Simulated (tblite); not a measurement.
Level: GFN2-xTB in tblite, geometry and Hessian alike; calculated harmonic values, unscaled, isolated species. Errors from tens to a few hundred cm⁻¹ against measured bands are possible. Modes of hydrogen on boron and phosphorus can be 10 to 20 % off. One conformer each. Open shells enter through the occupations alone, without spin polarisation, and single modes of such species can be off by tens of per cent. Thermal functions are those of the rigid rotor and harmonic oscillator, without mixing of conformers.

Question: Order these by their heat capacity Cp at 500 K, highest first (cal/(mol K)).
A. `N#Cc1cc(F)n2ccccc12`
B. `C#CC[P-]C#C`
C. `[BH3-][PH+]1CCC(=O)CC1`
D. `C#C/C=C(/F)OC=C`
E. `C12(CC2)[C@@H](F)[C@@]1(C)[NH]` [radical]

Answer: C (59.1), A (56.3), E (51.1), D (44.2), B (35.8).

```json
{"SMILES": "[BH3-][PH+]1CCC(=O)CC1", "atoms": "20", "mass (u)": "130.07", "symmetry number": "1", "modes under 300 cm⁻¹": "7", "ZPE (kcal/mol)": "99.6", "S translation (cal/(mol K))": "43.1", "S rotation": "30.4", "S vibration": "46.8", "S spin": "0.0", "S": "120.3", "Cp": "59.1"}
{"SMILES": "N#Cc1cc(F)n2ccccc12", "atoms": "17", "mass (u)": "160.04", "symmetry number": "1", "modes under 300 cm⁻¹": "5", "ZPE (kcal/mol)": "73.1", "S translation (cal/(mol K))": "43.7", "S rotation": "32.0", "S vibration": "42.8", "S spin": "0.0", "S": "118.5", "Cp": "56.3"}
{"SMILES": "C[C@@]1([NH])[C@H](F)C12CC2", "atoms": "17", "mass (u)": "114.07", "symmetry number": "1", "modes under 300 cm⁻¹": "6", "ZPE (kcal/mol)": "84.8", "S translation (cal/(mol K))": "42.7", "S rotation": "29.7", "S vibration": "38.2", "S spin": "1.4", "S": "112.0", "Cp": "51.1"}
{"SMILES": "C#C/C=C(/F)OC=C", "atoms": "13", "mass (u)": "112.03", "symmetry number": "1", "modes under 300 cm⁻¹": "5", "ZPE (kcal/mol)": "55.1", "S translation (cal/(mol K))": "42.7", "S rotation": "30.3", "S vibration": "39.4", "S spin": "0.0", "S": "112.3", "Cp": "44.2"}
{"SMILES": "C#CC[P-]C#C", "atoms": "10", "mass (u)": "95.01", "symmetry number": "1", "modes under 300 cm⁻¹": "5", "ZPE (kcal/mol)": "39.0", "S translation (cal/(mol K))": "42.2", "S rotation": "29.0", "S vibration": "33.6", "S spin": "0.0", "S": "104.8", "Cp": "35.8"}
```

Entropies and Cp are for 500 K and 1 bar.

Time and hardware: 5 timed runs behind this (GFN2-xTB harmonic vibrations; inputs of 10 to 20 atoms) took 0.22 to 1.1 s of wall time each (median 0.38 s), on one thread of various Arm Neoverse processors. The hosts were shared with other jobs.
